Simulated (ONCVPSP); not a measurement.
## LDA (Perdew-Zunger) ONCV dataset for platinum (Pt), scalar-relativistic all-electron reference.

ONCVPSP 4.0.1 input, shortened (lines: element, Z, core and valence counts, functional; n l f; lmax; l rc ep ncon nbas qcut; lloc lpopt rc5 dvloc0; l nproj debl; icmod fcfact rcfact), LDA (Perdew-Zunger), scalar-relativistic:

```
  Pt 78.00   12    2        3      upf
    1    0    2.00
    2    0    2.00
    2    1    6.00
    3    0    2.00
    3    1    6.00
    3    2   10.00
    4    0    2.00
    4    1    6.00
    4    2   10.00
    4    3   14.00
    5    0    2.00
    5    1    6.00
    5    2    8.00
    6    0    2.00
    2
    0    1.75    0.00    4    9    4.80
    1    1.85    0.07    4    7    4.70
    2    1.50    0.00    4    7    7.50
    4    5    1.05   -1.00
    0    2    3.70
    1    2    3.30
    2    1    1.40
    2    0.35    0.80
```

(1) Is a potential produced?

Answers

(1) No. ONCVPSP 4.0.1 stopped with "optimize: ERROR ps0norm > uunorm, code will stop": the continuity conditions at rc already need more norm inside rc than the all-electron wave has, so norm conservation cannot be met. It happened in the s channel.

Cost: the ONCVPSP run behind this lasted 1 s of wall time on one thread (processor not recorded).
